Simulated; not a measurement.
Frontier orbitals of `C/C=C/C(=O)OCC`.

Total charge 0; spin multiplicity 1. All single points use the PBE0-D4/def2-TZVP geometry. It is one conformer, not always the lowest. Basis def2-TZVPP.

```csv
functional,HOMO (eV),LUMO (eV),gap (eV)
PBE,-6.14,-2.01,4.13
PBE0,-7.79,-1.06,6.73
r2SCAN0,-7.94,-0.97,6.97
BHLYP,-8.79,0.06,8.85
ωB97M-V,-9.99,1.09,11.08
```

(1) What is the vertical ionisation energy at frozen-core CCSD(T)/CBS(def2)? (Best estimate.)

Results:

(1) The calculation gave: 10.27 eV (T1 of the cation 0.022).

A quarter of exact exchange (PBE0) shifts PBE's HOMO by −1.65 eV and its LUMO by +0.96 eV; full exchange at long range (ωB97M-V) shifts them by −3.86 and +3.11 eV. The gap opens from 4.12 to 11.08 eV, since occupied levels lose self-interaction and empty ones feel all the electrons. A positive LUMO is unbound and depends on the basis. −ε(HOMO) differs from that ionisation energy by −4.13 eV with PBE and −0.28 eV with ωB97M-V.

Wall-clock times of runs on this molecule (18 atoms): PBE0-D4/def2-TZVPP single point, 5.5 s; PBE0-D4/def2-TZVP relaxation, 34 s. They ran on one NVIDIA H100 GPU, with 2 threads of AMD EPYC 7R13. The hosts and some GPUs were shared, so the times are rough. The program was a development build.
